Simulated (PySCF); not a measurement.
C4H5NOS.
SMILES with atom numbers: `[OH:1][CH2:2][c:3]1[cH:4][n:5][s:6][cH:7]1` (hydrogens: H8 on O1; H9, H10 on C2; H11 on C4; H12 on C7)

Cartesian coordinates in Å at the PBE0-D3(BJ)/def2-SVP level; atoms count from 1:
```
atom  x, y, z in Å
O1    -2.0725    0.7567   -0.1987
C2    -1.2809   -0.2727    0.3201
C3     0.1886   -0.0625    0.0920
C4     1.1909   -1.0780    0.0635
N5     2.4287   -0.6894   -0.1329
S6     2.4618    0.9563   -0.3059
C7     0.7789    1.1630   -0.1082
H8    -1.9084    0.8027   -1.1473
H9    -1.5713   -1.2685   -0.0711
H10   -1.4841   -0.3004    1.4042
H11    0.9917   -2.1475    0.1905
H12    0.2844    2.1340   -0.1368
```

Method used: TDDFT CAM-B3LYP/def2-SVPD, vertical, gas phase, core orbitals frozen in the response in PySCF 2.14.0, density-fitted response routines.

Frontier orbitals with the atoms that hold most of them (Löwdin shares over 4%, at most four atoms; ? is withheld):

| orbital | ε (eV) | atoms |
| --- | --- | --- |
| HOMO-3 | -10.36 | O1 40%, N5 19%, C2 10%, H9 6% |
| HOMO-2 | -9.82 | N5 45%, O1 20%, C4 8%, C3 8% |
| HOMO-1 | -9.32 | ? |
| HOMO | -8.68 | S6 33%, C3 22%, C4 12%, C7 10% |
| LUMO | ? | ? |
| LUMO+1 | 0.87 | S6 32%, O1 15%, C2 12%, H8 11% |
| LUMO+2 | 1.21 | S6 55%, O1 9%, N5 8%, C7 6% |

Task: Which atoms hold the HOMO-1, and with what shares?

Result: C7 (bonded to C, S and H) 26%; N5 (bonded to C and S) 26%; S6 (bonded to C and N) 16%; C4 (bonded to C, N and H) 15%. By element: carbon 41% or more, nitrogen 26%, sulfur 16%.

Task: Which atoms hold the LUMO, and with what shares?

Result: C7 (bonded to C, S and H) 23%; S6 (bonded to C and N) 22%; N5 (bonded to C and S) 21%; C4 (bonded to C, N and H) 13%. By element: carbon 36% or more, sulfur 22%, nitrogen 21%.

Task: What is the LUMO energy, and the HOMO–LUMO gap?

Result: ε(LUMO) = -0.05 eV; the gap is 8.63 eV (0.3170 hartree).

Task: How does S1 compare with the orbital gap of 8.63 eV?

Result: S1 is at 5.55 eV (f = 0.124), 3.08 eV below the gap, made of HOMO→LUMO (92%). 

Task: Give energy, strength and leading configuration of S1, S2 and S4, and follow the Löwdin shares of the leading atoms from the occupied to the empty orbital.

Result: 
- S1 (5.55 eV, f 0.124), HOMO→LUMO (92%): S6 33% → 22%, C3 22% → at most 13%, C7 10% → 23%
- S2 (5.72 eV, f 0.0042), HOMO-2→LUMO (78%): N5 45% → 21%, O1 20% → at most 13%, C7 at most 8% → 23%, S6 at most 8% → 22%
- S4 (6.23 eV, f 0.045), HOMO-1→LUMO (88%): C7 26% → 23%, N5 26% → 21%, S6 16% → 22%

Löwdin shares depend on the basis, the more so with diffuse functions.

One conformer stands for the species.

Cost: the TDDFT CAM-B3LYP/def2-SVPD run behind this (12 atoms in its input) took 33 s on one thread (processor not recorded).
